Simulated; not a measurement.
Results of a calculation; reference values are marked as such.
Exchange energies: the exact (Fock) value of the Kohn-Sham orbitals and density-functional approximations, as 100 (|E| - |E exact|)/|E exact|, negative where the magnitude is too small. Species: H 1s1; Sc3+ [Ar]; No2+ [Rn] 5f14; Ru40+ [He] 2s2; As [Ar] 3d10 4s2 4p3. Code: a radial shooting solver on a logarithmic mesh with Libxc functionals. Model: non-relativistic Kohn-Sham, exchange-only PBE, spin-polarised, spherical densities, point nucleus. Every spin shell is full or empty, so the densities are truly spherical. Functionals are evaluated on that one density, not self-consistently.

\begin{tabular}{lrrrrr}
functional & H & Sc3+ & No2+ & Ru40+ & As \\ \hline
exact (hartree) & -0.305509 & -37.2906 & -511.437 & -35.4425 & -81.3416 \\
LDA & -13.98 & -7.36 & -3.36 & -12.38 & -5.61 \\
RPBE & +0.18 & -0.09 & -0.20 & +0.57 & -0.01 \\
PW91 & -1.23 & -0.13 & +0.07 & -0.57 & +0.15 \\
PW86 & +0.27 & +0.34 & -0.43 & +0.76 & +0.23 \\
B86b & -0.58 & +0.03 & +0.02 & -0.04 & +0.21 \\
EV93 & +4.45 & +0.79 & -0.53 & +4.33 & +0.21 \\
r2SCAN & +0.28 & 0.00 & -0.21 & -0.57 & +0.08 \\
MS2 & +0.38 & -0.03 & -0.65 & +0.54 & -0.29 \\
MVS & +0.32 & -0.18 & +0.06 & -0.81 & +0.12 \\
\end{tabular}

Run times: 5 timed runs behind this took 0.15 to 0.71 s of wall time each (median 0.29 s), on one thread (processor not recorded).
